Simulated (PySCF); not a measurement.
Structure problem from calculated spectra and properties.

Elements present: B, C, H and P. Monoisotopic mass: 146.1396 u.

| Quantity | Value |
| --- | --- |
| Dipole | 4.96 D [B97-2/pcSseg-1] |
| 1H NMR | chemical shifts (computed TMS as zero) by class: 4.09 (1 H), 1.85 (1 H), 1.54 (1 H), 1.14 (9 H), 1.09 (3 H), 1.05 (1 H), 0.97 (1 H), 0.78 (3 H) ppm [GIAO B97-2/pcSseg-1] |
| Rotational structure | rotational constants A, B, C: 2.056, 0.746, 0.648 GHz [PBE0-D3(BJ)/def2-SVP] |
| 13C NMR | chemical shifts (computed TMS as zero) by class: 29.3 (1 C), 27.5 (3 C), 22.6 (1 C), 21.5 (1 C), 18.4 (1 C) ppm [GIAO B97-2/pcSseg-1] |
| NMR, other nuclei | isotropic shieldings of nuclei other than C and H, by class: 151 (1 B), 306 (1 P) ppm [GIAO B97-2/pcSseg-1] |

Gas-phase values; electronic properties from PySCF, density fitting. Levels stand in brackets. Geometry: PBE0-D3(BJ)/def2-SVP, one conformer, isolated molecule. NMR values are class means; diastereotopic atoms form classes of their own.

Question: Which formula fits the mass and the elements?

Answer: C7H20BP (calculated 146.1396). No other formula that holds each of these elements comes within 0.0003 u with a fitting electron parity and a possible valence count.

Question: Propose a structure and show how it fits.

Answer: Numbering: `[BH3-:1][P@@H+:2]([CH2:3][CH2:4][CH3:5])[C:6]([CH3:7])([CH3:8])[CH3:9]`. 7 carbons fall into 5 classes; from least to most shielded: sp3 carbon bound to phosphorus [C6] (29.3 ppm), methyl carbon [C7/C8/C9] (27.5 ppm, 3 C, up to 5.5 ppm apart in this geometry), sp3 carbon bound to phosphorus [C3] (22.6 ppm), chain CH2 carbon [C4] (21.5 ppm), methyl carbon [C5] (18.4 ppm). Hydrogen classes from least to most shielded: 1 H on a phosphorus bonded to B, 2 C and H, P2 (4.09 ppm), 1 H on a chain CH2 carbon, C4 (1.85 ppm), 1 H on an sp3 carbon bound to phosphorus, C3 (1.54 ppm), 9 H on 3 methyl carbons, C7/C8/C9 (1.14 ppm, a mean of values up to 1.1 ppm apart in this geometry), 3 H on a methyl carbon, C5 (1.09 ppm), 1 H on an sp3 carbon bound to phosphorus, C3 (1.05 ppm), 1 H on a chain CH2 carbon, C4 (0.97 ppm), 3 H on a four-coordinate boron, B1 (0.78 ppm). The other shieldings belong to: 151 ppm, four-coordinate boron [B1]; 306 ppm, phosphorus bonded to B, 2 C and H [P2]. The optimised geometry has point group C1 and is an asymmetric top. Structure: `[BH3-][P@@H+](CCC)C(C)(C)C`. Computed isomers that give other values at the same levels: `[BH3-][P@+](C)(CCC)C(C)C` (rotational constant A: 1.651 GHz; this holds for the one conformer computed); `[BH3-][P@+](C)(CC)C(C)(C)C` (13C chemical shifts (computed TMS as zero) by class: 29.2 (1 C), 25.5 (3 C), 17.8 (1 C), 9.5 (1 C), 5.6 (1 C) ppm); `[BH3-][P+](C)(C(C)C)C(C)C` (rotational constant A: 1.667 GHz; this holds for the one conformer computed). The assignments are read from this structure; whether some other isomer fits the data as well wasn't checked. The mirror image fits equally.

Conformer computed: `[BH3-:1][P@@H+:2]([CH2:3][CH2:4][CH3:5])[C:6]([CH3:7])([CH3:8])[CH3:9]`: B1–P2–C3–C4 -57°, P2–C3–C4–C5 179°, B1–P2–C6–C7 180°.

Wall time of the runs with 29 atoms in the input: B97-2/pcSseg-1 NMR shielding (2 runs), 41 to 74 s each; PBE0-D3(BJ)/def2-SVP geometry optimisation (3 runs), 3.9 to 4.5 min each. They ran on one thread of various AMD EPYC, Arm Neoverse and Intel Xeon processors. Each time covers all that its run computed. The hosts were shared, so the times are rough.
